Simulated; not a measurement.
Program: an electronic-structure code.

Input:

```yaml
crystal:
  periodic: [false, false, false]
  atoms:
    - { symbol: Sn, position_ang: [0.0, 0.0, 0.0] }
    - { symbol: O, position_ang: [0.0, 0.0, 2.31] }
    - { symbol: H, position_ang: [-0.9095, -0.2814, 2.6471] }
    - { symbol: H, position_ang: [1.6408, 0.0, -0.5794] }
    - { symbol: H, position_ang: [-0.8195, 1.4198, -0.5794] }
    - { symbol: H, position_ang: [-0.8195, -1.4198, -0.5794] }
    - { symbol: H, position_ang: [1.0647, -1.6168, 0.6433] }
    - { symbol: H, position_ang: [0.8094, -1.2292, 1.6366] }
basis:
  gaussian: { orbitals: def2-SVP }
hamiltonian:
  xc: b3lyp
  dispersion: d4
neb:
  order_check: false
  images: 7
  f_tol: 0.03
  max_iterations: 8
  final_atoms:
    - { symbol: Sn, position_ang: [0.0, 0.0, 0.0] }
    - { symbol: O, position_ang: [0.0, 0.0, 2.31] }
    - { symbol: H, position_ang: [-0.9095, -0.2814, 2.6471] }
    - { symbol: H, position_ang: [1.6408, 0.0, -0.5794] }
    - { symbol: H, position_ang: [-0.8195, 1.4198, -0.5794] }
    - { symbol: H, position_ang: [-0.8195, -1.4198, -0.5794] }
    - { symbol: H, position_ang: [1.0647, -1.6168, 0.6433] }
    - { symbol: H, position_ang: [0.8094, -1.2292, 1.6366] }
  initial_path:
    images:
      - { positions_ang: [[0.0, 0.0, 0.0], [0.0, 0.0, 2.31], [-0.9095, -0.2814, 2.6471], [1.6408, 0.0, -0.5794], [-0.8195, 1.4198, -0.5794], [-0.8195, -1.4198, -0.5794], [1.0647, -1.6168, 0.6433], [0.8094, -1.2292, 1.6366]] }
      - { positions_ang: [[0.0, 0.0, 0.0], [0.0, 0.0, 2.31], [-0.9095, -0.2814, 2.6471], [1.6408, 0.0, -0.5794], [-0.8195, 1.4198, -0.5794], [-0.8195, -1.4198, -0.5794], [1.0647, -1.6168, 0.6433], [0.8094, -1.2292, 1.6366]] }
      - { positions_ang: [[0.0, 0.0, 0.0], [0.0, 0.0, 2.31], [-0.9095, -0.2814, 2.6471], [1.6408, 0.0, -0.5794], [-0.8195, 1.4198, -0.5794], [-0.8195, -1.4198, -0.5794], [1.0647, -1.6168, 0.6433], [0.8094, -1.2292, 1.6366]] }
      - { positions_ang: [[0.0, 0.0, 0.0], [0.0, 0.0, 2.31], [-0.9095, -0.2814, 2.6471], [1.6408, 0.0, -0.5794], [-0.8195, 1.4198, -0.5794], [-0.8195, -1.4198, -0.5794], [1.0647, -1.6168, 0.6433], [0.8094, -1.2292, 1.6366]] }
      - { positions_ang: [[0.0, 0.0, 0.0], [0.0, 0.0, 2.31], [-0.9095, -0.2814, 2.6471], [1.6408, 0.0, -0.5794], [-0.8195, 1.4198, -0.5794], [-0.8195, -1.4198, -0.5794], [1.0647, -1.6168, 0.6433], [0.8094, -1.2292, 1.6366]] }
      - { positions_ang: [[0.0, 0.0, 0.0], [0.0, 0.0, 2.31], [-0.9095, -0.2814, 2.6471], [1.6408, 0.0, -0.5794], [-0.8195, 1.4198, -0.5794], [-0.8195, -1.4198, -0.5794], [1.0647, -1.6168, 0.6433], [0.8094, -1.2292, 1.6366]] }
      - { positions_ang: [[0.0, 0.0, 0.0], [0.0, 0.0, 2.31], [-0.9095, -0.2814, 2.6471], [1.6408, 0.0, -0.5794], [-0.8195, 1.4198, -0.5794], [-0.8195, -1.4198, -0.5794], [1.0647, -1.6168, 0.6433], [0.8094, -1.2292, 1.6366]] }
      - { positions_ang: [[0.0, 0.0, 0.0], [0.0, 0.0, 2.31], [-0.9095, -0.2814, 2.6471], [1.6408, 0.0, -0.5794], [-0.8195, 1.4198, -0.5794], [-0.8195, -1.4198, -0.5794], [1.0647, -1.6168, 0.6433], [0.8094, -1.2292, 1.6366]] }
      - { positions_ang: [[0.0, 0.0, 0.0], [0.0, 0.0, 2.31], [-0.9095, -0.2814, 2.6471], [1.6408, 0.0, -0.5794], [-0.8195, 1.4198, -0.5794], [-0.8195, -1.4198, -0.5794], [1.0647, -1.6168, 0.6433], [0.8094, -1.2292, 1.6366]] }
  spring: -5.0
```

Launched with:

```bash
$ dft run input.yaml --threads 1 --pin off --max-ram 2048MiB --backend cpu --events-out ev --progress --plain --runs-dir out
```

**Question.** Does this input run?

**Answer.** The program refused the input.

```
Error: 2 input errors — fix all and re-run
  1. invalid value for `neb.spring`: must be finite and > 0; got -5 eV/Å²
  2. invalid value for `neb.final_atoms`: is identical to crystal.atoms — the two endpoints must differ for a path to exist
```

Cost: the B3LYP-D4/def2-SVP path search behind this (8 atoms in its input) lasted 0.02 s of wall time on one thread of Arm Neoverse V2. The host was shared, and the program was a development build.
